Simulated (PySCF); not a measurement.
Cards and structures have been mixed up. Pair them.

Structures:
1. `C=[CH][Ge]([Cl])([Cl])[Cl]`
2. `N#CCCc1ccccc1`
3. `B(C)([PH][GeH2][Br])C`
4. `c1ccc([Si]c2ccccc2)cc1` [singlet]

Card P (geometry PBE0-D3(BJ)/def2-SVP):
- Rotational constants A, B, C: 1.427, 0.833, 0.635 GHz
- Static isotropic polarisability (CAM-B3LYP/def2-SVPD): 119.5 au
- Lowest triplet excitation (Tamm–Dancoff) (TDA CAM-B3LYP/def2-SVPD): 4.36 eV
- Lowest singlet excitation (TDDFT CAM-B3LYP/def2-SVPD): 5.00 eV (248 nm, f = 0.041)
- Point group: C1
- Dipole moment (CAM-B3LYP/def2-SVPD): 1.40 D
- Strongest line among the 10 lowest singlet transitions (TDDFT CAM-B3LYP/def2-SVPD): S2 at 5.76 eV (215 nm, f = 0.108)

Card Q (geometry PBE0-D3(BJ)/def2-SVP):
* Rotational constants A, B, C: 1.804, 0.385, 0.335 GHz
* Static isotropic polarisability (PBE0/def2-SVPD): 177.4 au
* Dipole moment (PBE0/def2-SVPD): 2.08 D
* Lowest triplet excitation (Tamm–Dancoff) (TDA PBE0/def2-SVPD): 1.24 eV
* 13C chemical shifts (computed TMS as zero) by class (GIAO PBE/pcSseg-1): 165.8 (2 C), 139.4 (4 C), 135.3 (2 C), 131.4 (4 C) ppm
* Strongest line among the 10 lowest singlet transitions (TDDFT PBE0/def2-SVPD): S5 at 4.21 eV (295 nm, f = 0.230)

Card R (geometry PBE0-D3(BJ)/def2-SVP):
- Rotational constants A, B, C: 1.301, 1.130, 1.076 GHz
- Static isotropic polarisability (B3LYP/def2-SVPD): 95.5 au
- Vertical ionisation energy (ΔSCF B3LYP/def2-SVPD): 10.66 eV
- Strongest line among the 15 lowest singlet transitions (TDDFT B3LYP/def2-SVPD): S14 at 7.10 eV (175 nm, f = 0.158)
- 13C chemical shifts (computed TMS as zero) by class (GIAO B3LYP/pcSseg-1 (pcSseg-2 on Ge)): 149.6 (1 C), 147.7 (1 C) ppm
- Dipole moment (B3LYP/def2-SVPD): 3.05 D
- Lowest triplet excitation (Tamm–Dancoff) (TDA B3LYP/def2-SVPD): 4.18 eV

Card S (geometry PBE0-D3(BJ)/def2-SVP):
- Rotational constants A, B, C: 2.570, 0.908, 0.758 GHz
- Static isotropic polarisability (B3LYP/def2-SVPD): 105.8 au
- 13C chemical shifts (computed TMS as zero) by class (GIAO PBE0/pcSseg-1): 143.0 (1 C), 135.1 (2 C), 134.6 (2 C), 133.4 (1 C), 123.7 (1 C), 34.8 (1 C), 22.5 (1 C) ppm
- Point group: C1
- Lowest triplet excitation (Tamm–Dancoff) (TDA B3LYP/def2-SVPD): 4.11 eV
- Lowest singlet excitation (TDDFT B3LYP/def2-SVPD): 5.31 eV (233 nm, f = 0.000)

Each SMILES stands for a single optimised conformer of the isolated species, non-relativistic unless stated. Electronic properties by PySCF. NMR classes are plain means over equivalent atoms (diastereotopic ones count apart unless rotation or inversion swaps them), as if these changed places fast.

**Question.** Which card belongs to which structure?

**Answer.** P = 3, Q = 4, R = 1, S = 2. What ties each card to its structure:
- 1 (card R), C2H3Cl3Ge, monoisotopic mass 205.9 u, 6 heavy atoms: 2 C in 2 classes; the least shielded carbon (149.6 ppm) is a carbon bonded to C, Ge and H; an asymmetric top with C = 1.076 GHz, the highest such constant on the cards; polarisability 95.5 au for 98 electrons; dipole 3.05 D. NMR values of atoms bound to Ge lack the spin–orbit term that these neighbours bring.
- 2 (card S), C9H9N, monoisotopic mass 131.1 u, 10 heavy atoms: 9 C in 7 classes; the least shielded carbon (143.0 ppm) is a substituted aromatic carbon; an asymmetric top with C = 0.758 GHz; polarisability 105.8 au for 70 electrons.
- 3 (card P), C2H9BBrGeP, monoisotopic mass 227.9 u, 6 heavy atoms: an asymmetric top with C = 0.635 GHz; polarisability 119.5 au for 108 electrons; dipole 1.40 D.
- 4 (card Q), C12H10Si, monoisotopic mass 182.1 u, 13 heavy atoms: 12 C in 4 classes; the least shielded carbon (165.8 ppm) is a substituted aromatic carbon; an asymmetric top with C = 0.335 GHz, the lowest such constant on the cards; polarisability 177.4 au for 96 electrons; dipole 2.08 D.

Wall times: PBE0/pcSseg-1 NMR shielding (19 atoms), 38 s; B3LYP/pcSseg-1 Ge:pcSseg-2 NMR shielding (9 atoms), 41 s; PBE/pcSseg-1 NMR shielding (23 atoms), 99 s; PBE0-D3(BJ)/def2-SVP geometry optimisation (4 runs, 9 to 23 atoms), 84 s to 9.4 min each; TDDFT PBE0/def2-SVPD (23 atoms), 2.4 min; TDDFT B3LYP/def2-SVPD (2 runs, 9 to 19 atoms), 4.8 to 5.5 min each; TDDFT CAM-B3LYP/def2-SVPD (15 atoms), 6.8 min. They ran on one thread of AMD EPYC or Arm Neoverse V1 (where recorded). Each time covers all that its run computed. Some hosts were shared, so the times are rough.
